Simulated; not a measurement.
Spin states of RhN, started linear. Each multiplicity (1, 3, 5, 7) was relaxed separately from this start (or a copy with other small noise):

```xyz
2

Rh     0.0065    -0.0072    -1.0953
N     -0.0065     0.0072     1.0953
```

Charge 0. Energies are electronic, without zero-point terms. Only these multiplicities were tried. The multiplicity alone is fixed; the spatial state is the one that the search reached.

Results with r2SCAN/def2-TZVP with def2 ECPs (unrestricted):

```csv
state,ΔE (kcal/mol),<S²>,point group,bonding,Hessian
broken-symmetry M_S = 0 state,1.8,0.89,C∞v,same bonds,minimum
triplet,0.0,2.01,C∞v,same bonds,minimum
quintet,9.0,6.01,C∞v,same bonds,minimum
septet,74.6,12.01,C∞v,same bonds,minimum
```

- broken-symmetry M_S = 0 state: Distances (Å): Rh1–N2 1.607.
- triplet: Bond lengths (Å): Rh1–N2 1.622.
- quintet: Distances (Å): Rh1–N2 1.735.
- septet: Bonds (Å): Rh1–N2 2.160.

Spin–orbit coupling is left out, which matters for heavy atoms.
broken-symmetry M_S = 0 state: With <S²> = 0.89, this M_S = 0 solution mixes singlet and triplet and is not a pure singlet.
